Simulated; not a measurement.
The numbers below are computed, except where a source is named.
Task: The californium ion Cf+ is in [Rn] 5f10 7s1. Code: a radial shooting solver on a logarithmic mesh with Libxc functionals. Model: scalar-relativistic Kohn-Sham, BLYP, spin-polarised, spherical densities, finite nucleus; Fermi nuclear charge, rms radius of each element as measured or else 0.836 A^(1/3) + 0.57 fm. Open shells are filled with parallel spins first. One electron is removed from 6s, 5f, 6p, 7s in turn, with full relaxation. Which removal costs least, and what does each cost?

Result: 7s 12.648 eV; 5f 15.566 eV; 6p 35.059 eV; 6s 67.378 eV. The 7s electron leaves first.

Timing: 5 timed runs behind this needed 0.27 to 0.28 s of wall time each (median 0.28 s), on one thread (processor not recorded).
